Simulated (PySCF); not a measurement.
# SMILES C[N+]#[C-]->[Pd]([Br])([Br])<-[C-]#[N+]C, C4H6Br2N2Pd: shieldings with and without spin–orbit coupling

Geometry:
| atom | x (Å) | y (Å) | z (Å) |
| --- | --- | --- | --- |
| Pd1 | 1.166 | 1.185 | 0.079 |
| Br2 | 3.613 | 1.106 | 0.067 |
| Br3 | 1.013 | 3.621 | 0.239 |
| C4 | -0.759 | 1.329 | 0.076 |
| N5 | -1.912 | 1.487 | 0.073 |
| C6 | -3.266 | 1.865 | 0.072 |
| H7 | -3.335 | 2.963 | 0.052 |
| H8 | -3.762 | 1.486 | 0.976 |
| H9 | -3.771 | 1.453 | -0.814 |
| C10 | 1.359 | -0.731 | -0.027 |
| N11 | 1.538 | -1.879 | -0.087 |
| C12 | 1.940 | -3.224 | -0.153 |
| H13 | 3.037 | -3.272 | -0.218 |
| H14 | 1.501 | -3.706 | -1.038 |
| H15 | 1.605 | -3.760 | 0.747 |

[PySCF 2.14.0: GIAO shieldings; PBE0/pcSseg-1 (x2c-TZVPall-2c with s functions decontracted on Br, x2c-TZVPall-2c with s functions decontracted on Pd), no solvent, finite nuclei, PBE0-D3(BJ)/def2-SVP geometry]

Equivalent atoms are averaged.

Isotropic shieldings, SFX2C-1e:
| atoms | σ (ppm) |
| --- | --- |
| Pd1 | 187 |
| Br2/Br3 | 2670 |
| N5/N11 | 80.1 |
| C4/C10 | 29.0 |
| C6/C12 | 156.1 |
| H7/H8/H9/H13/H14/H15 | 27.90 |

(1) Give the shieldings of the two-component calculation and the changes.

(2) How much does spin–orbit coupling lower the total energy, and what happens to the HOMO–LUMO gap?

Answers

(1) 
```tsv
atoms	place against the nearest atom past Zn	spin change	σ, full (ppm)
Pd1	itself	+751	937
Br2/Br3	itself	+320	2990
N5/N11	2 bonds away	+2.1	82.2
C4/C10	bonded	+16.0	45.0
C6/C12	3 bonds away	+0.5	156.6
H7/H8/H9/H13/H14/H15	4 bonds away	+0.04	27.95
```

Spin change: spin–orbit X2C less spin-free X2C; at a heavy nucleus it also holds the spin-dependent field terms, which shield all compounds of the element alike (a few ppm at F already). Among H and C the largest spin change is at C4/C10 (bonded): shielded by 16.0 ppm, so its chemical shift falls against a spin-free estimate.

(2) With screened-nuclear spin–orbit coupling the energy falls by 17.1 eV, nearly all of it in the cores of the heavy atoms; the gap goes from 4.60 to 4.49 eV.

Cost: of two timed runs behind this (inputs of 15 atoms), the shorter took 5.2 min of wall time and the longer 20 min, on one thread of Arm Neoverse V2. The hosts were shared, so the times are rough.
